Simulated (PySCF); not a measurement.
Several orderings of computed values.

Each SMILES stands for a single optimised conformer of the isolated species, non-relativistic unless stated. Electronic properties by PySCF.

The conformers computed, where there is a choice (atom-mapped SMILES and torsion angles):
- `[CH3:1][CH2:2][n:3]1[n:4][c:5]([F:6])[cH:7][c:8]1[CH:9]1[CH2:10][CH2:11]1`: C1–C2–N3–N4 -97°, C7–C8–C9–C10 -31°
- `[NH2:1][SiH2:2]/[CH:3]=[CH:4]\[SiH3:5]`: N1–Si2–C3–C4 176°, H–N1–Si2–C3 -68°, H–N1–Si2–C3 71°
- `[CH3:1][S:2][Si@@H:3]([O:4][SiH3:5])[c:6]1[cH:7][cH:8][cH:9][o:10]1`: C1–S2–Si3–O4 46°, S2–Si3–O4–Si5 83°, S2–Si3–C6–C7 7°
- `[CH2:1]=[CH:2][C:3](=[CH2:4])/[CH:5]=[CH:6]\[CH2:7][CH3:8]`: C1–C2–C3–C4 -176°, C2–C3–C5–C6 82°, C5–C6–C7–C8 -121°
- `[CH2:1]=[CH:2][C@H:3]([CH3:4])[C:5]1=[CH:6][CH2:7][CH2:8]1`: C1–C2–C3–C4 -123°, C2–C3–C5–C6 112°
- `[H]/[N:1]=[C:2]/[SiH2:3][CH2:4][SiH3:5]`: N1–C2–Si3–C4 117°, C2–Si3–C4–Si5 53°
- `[F:1][CH2:2][CH2:3][C:4]([SiH3:5])([SiH3:6])[CH:7]([Cl:8])[Cl:9]`: F1–C2–C3–C4 58°, C2–C3–C4–Si5 179°, C3–C4–C7–Cl8 -178°

The conformers of `C#CCC1CCCC1`, `FC(F)(F)[C@@H]1CCCCN1`, `C1CC[Si]2(C1)CCCC2` and `C1CCC([C@@H]2CC[SiH2]2)C1` aren't listed.

Question: Rank by HOMO–LUMO gap, lowest first (PBE0/pcSseg-1 at GFN2-xTB geometries).
A. `CS[Si@@H](O[SiH3])c1ccco1`
B. `CCN1N=C(F)C=C1C1CC1`
C. `C=CC(=C)/C=C\CC`
D. `C1CC[Si]2(C1)CCCC2`
E. `N[SiH2]/C=C\[SiH3]`
F. `C#CCC1CCCC1`
G. `C1CCC([C@@H]2CC[SiH2]2)C1`
H. `C1CCN[C@H](C(F)(F)F)C1`

Answer: C (5.92 eV), A (6.23 eV), E (6.47 eV), B (7.11 eV), G (7.89 eV), H (8.05 eV), F (8.69 eV), D (9.08 eV).

Q: Give the two extremes of that set in kcal/mol.

A: `C=CC(=C)/C=C\CC`: 137 kcal/mol; `C1CC[Si]2(C1)CCCC2`: 209 kcal/mol.

Question: Rank by smallest rotational constant, lowest first (GFN2-xTB).
A. `C=CC(/C=C\CC)=C`
B. `[H]/N=[C]/[SiH2]C[SiH3]` [radical]
C. `CC1=C[P-]C(C)=C1`
D. `CS[Si@@H](O[SiH3])c1ccco1`
E. `C=C[C@H](C)C1=CCC1`
F. `FCCC([SiH3])([SiH3])C(Cl)Cl`

Answer: D (0.430 GHz), F (0.610 GHz), E (1.112 GHz), A (1.180 GHz), C (1.271 GHz), B (1.337 GHz).

Q: By how much do the two ends of that ranking differ?

A: By 0.907 GHz, between `[H]/N=[C]/[SiH2]C[SiH3]` [doublet state] and `CS[Si@@H](O[SiH3])c1ccco1`.

Question: Rank by HOMO energy, lowest first (PBE0/pcSseg-1 at GFN2-xTB geometries).
A. `C1CCC([C@@H]2CC[SiH2]2)C1`
B. `C=C[C@H](C)C1=CCC1`
C. `N[SiH2]/C=C\[SiH3]`
D. `C1CC[Si]2(C1)CCCC2`
E. `FCCC([SiH3])([SiH3])C(Cl)Cl`
F. `FC(F)(F)[C@@H]1CCCCN1`

Answer: E (-8.43 eV), D (-7.73 eV), A (-7.41 eV), C (-7.25 eV), B (-6.90 eV), F (-6.73 eV).

Question: Rank by dipole moment, lowest first (PBE0/pcSseg-1 at GFN2-xTB geometries).
A. `N[SiH2]/C=C\[SiH3]`
B. `FCCC([SiH3])([SiH3])C(Cl)Cl`
C. `C1(CC1)c1n(nc(F)c1)CC`
D. `C=CC(=C)/C=C\CC`
E. `C=C[C@H](C)C1=CCC1`
F. `CS[Si@@H](O[SiH3])c1ccco1`

Answer: E (0.12 D), D (0.41 D), F (1.12 D), A (1.71 D), B (2.00 D), C (4.54 D).

Q: By how much do the two ends of that ranking differ?

A: By 4.42 D, between `CCn1nc(F)cc1C1CC1` and `C=C[C@H](C)C1=CCC1`.

Cost: 12 timed runs behind this (inputs of 13 to 25 atoms) needed 23 s to 1.7 min of wall time each (median 58 s), on one thread of various AMD EPYC, Arm Neoverse and Intel Xeon processors (where recorded). Some hosts were shared with other jobs.
